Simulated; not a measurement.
The same ligand exchange along the group Cl, Br, I.

Isolated molecules relaxed with PBE0-D4/def2-TZVP; ΔE leaves out vibrations. CBS: MP2 limit from def2 TZ/QZ plus the TZ coupled-cluster correction, frozen cores. This one scheme is used for every species. Functionals use def2-TZVPP. Elements past krypton have def2 core potentials. For Br, I outer-core shells are correlated without core-valence functions, which leaves a few kJ/mol of doubt a bond. Scalar relativity is left out up to krypton. One conformer a species, not always the lowest.

```json
{"reaction": "`C[SiH](N)Cl` + NH₃ → `C[SiH](N)N` + HCl", "CCSD(T)/def2-SVP (kcal/mol)": "13.5", "CCSD/CBS(def2) (kcal/mol)": "13.1", "HF/CBS(def2) (kcal/mol)": "13.2", "ωB97X-V (kcal/mol)": "13.6"}
{"reaction": "`C[SiH](N)Br` + NH₃ → `C[SiH](N)N` + HBr", "CCSD(T)/def2-SVP (kcal/mol)": "12.0", "CCSD/CBS(def2) (kcal/mol)": "12.7", "HF/CBS(def2) (kcal/mol)": "11.9", "ωB97X-V (kcal/mol)": "12.5"}
{"reaction": "`C[SiH](N)I` + NH₃ → `C[SiH](N)N` + HI", "CCSD(T)/def2-SVP (kcal/mol)": "9.3", "CCSD/CBS(def2) (kcal/mol)": "10.1", "HF/CBS(def2) (kcal/mol)": "8.1", "ωB97X-V (kcal/mol)": "9.5"}
```

Give the CCSD(T)/CBS values in the same order. (An estimate is asked.)

Computed: 13.3, 12.9, 10.7 kcal/mol.

Largest T1 diagnostic: 0.009, for `C[SiH](N)N`.

Wall times of runs on species here: PBE0-D4/def2-TZVP vibrational analysis (8 runs), 1.5 s to 1.8 min each. They ran on 2 to 4 threads of various AMD EPYC, Arm Neoverse and Intel Xeon processors (where recorded), plus one NVIDIA H100 GPU for one of the runs. Some shared hosts and GPUs; development build.
